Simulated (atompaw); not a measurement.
**PBE PAW (atompaw) dataset for antimony, scalar-relativistic all-electron reference.**

```
Element                 : Sb
Generator               : atompaw 4.2.0.5
Type                    : PAW
Functional              : PBE
Relativity              : scalar-relativistic
Frozen core             : [Ar] 3d10 4s2
Valence charge          : 21
Reference configuration : 4p6 4d10 5s2 5p2 (charge +1)
Partial waves           : 5s (bound): rc 2.15 bohr; 5s channel at 2.75 Ry: rc 2.15 bohr; 4p (bound): rc 1.40 bohr; 5p (bound): rc 2.15 bohr; 4d (bound): rc 2.15 bohr; 4d channel at 0.65 Ry: rc 1.70 bohr
Local potential         : troulliermartins scheme with l = 3 at 1 Ry, radius 1.55 bohr
Core correction         : smooth core density matched at 1.15 bohr
Augmentation charge     : besselshape compensation charge, radius 2.15 bohr; PAW radius 2.15 bohr; waves and projectors: custom polynom2 7 10 vanderbiltortho
```

All-electron outer shells of the reference configuration (PBE, scalar-relativistic, ld1.x):

```tsv
shell	level (eV)	outermost node (bohr)	outermost maximum (bohr)
4s	-157.36	0.39	0.73
4p	-110.31	0.39	0.76
4d	-42.01	0.38	0.84
5s	-20.64	0.95	1.88
5p	-11.99	1.04	2.24
```

Task: Does the generator finish with these settings?

Result: No. atompaw 4.2.0.5 stopped with "atompaw: The overlap operator has at least one negative eigenvalue!": the overlap operator built from these waves and projectors is not positive definite.

Timing: the atompaw run behind this lasted 1.4 s of wall time on one thread (processor not recorded).
